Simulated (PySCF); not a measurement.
Method used: delta-SCF UKS SCAN, pcX-2 on the ionised atom, pcseg-1 elsewhere, spin-free X2C in PySCF. Geometries: PBE0-D3(BJ)/def2-SVP; isolated species, one conformer each. Values against the vacuum level.

Problem. Order these sites by rising C 1s binding energy.
A. C3 in `[CH2:1]=[C:2]([CH3:3])[CH2:4][Cl:5]`
B. Carbon in `N[SiH2]C(F)(F)F`
C. C2 in `[CH2:1]=[C:2]([Cl:3])[CH2:4][CH3:5]`
D. C7 in `[CH3:1]/[N:2]=[CH:3]\[C:4]([C:5]#[N:6])=[C:7]([CH3:8])[CH3:9]`
E. C5 in `[Cl:1][CH2:2][C@H:3]1[BH:4][CH2:5][CH2:6][CH2:7][CH2:8]1`
F. C2 in `[CH3:1]/[CH:2]=[CH:3]\[CH2:4][Cl:5]`

Solution. E (290.16 eV), F (290.68 eV), A (290.94 eV), D (291.23 eV), C (292.06 eV), B (297.17 eV).

The highest is bonded to 3 F and Si, the lowest to C, 2 H and B; the range is 7.01 eV.

2 of these hole states are spin-contaminated (⟨S²⟩ up to 0.91, against 0.75; counted from 0.85) and less certain.

Time and hardware: 6 timed runs behind this (inputs of 10 to 20 atoms) took 35 s to 5.2 min of wall time each (median 39 s), on one thread of Arm Neoverse N1 (where recorded). Some hosts were shared, so the times are rough.
